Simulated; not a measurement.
Results of a calculation; reference values are marked as such.
Species: N2+. Configuration: [He] 2s2 3s1 (not the ground configuration). Level of theory: non-relativistic Kohn-Sham, HCTH/407, spin-polarised, spherical densities, point nucleus; open shells are filled with parallel spins first (a radial shooting solver on a logarithmic mesh with Libxc functionals).

Unscreened Slater integrals over Kohn-Sham orbitals (cm^-1). They are taken over the spin-up orbitals. Empty in this configuration: 2p.

| integral | value |
|---|---|
| F0(3s,3s) | 63497 |
| F0(3s,2s) | 81192 |
| G0(3s,2s) | 5543.4 |
| F0(3s,1s) | 90804 |
| G0(3s,1s) | 3014.4 |
| F0(3s,2p) | 81758 |
| G1(3s,2p) | 7083.8 |
| F0(2s,2s) | 179430 |
| F0(2s,1s) | 250860 |
| G0(2s,1s) | 21024 |
| F0(2s,2p) | 184010 |
| G1(2s,2p) | 112030 |
| F0(1s,1s) | 904310 |
| F0(1s,2p) | 263730 |
| G1(1s,2p) | 34468 |
| F0(2p,2p) | 191050 |
| F2(2p,2p) | 90370 |

Time and hardware: the run behind this took 0.11 s on one thread of Arm Neoverse V2. The host was shared with other jobs.
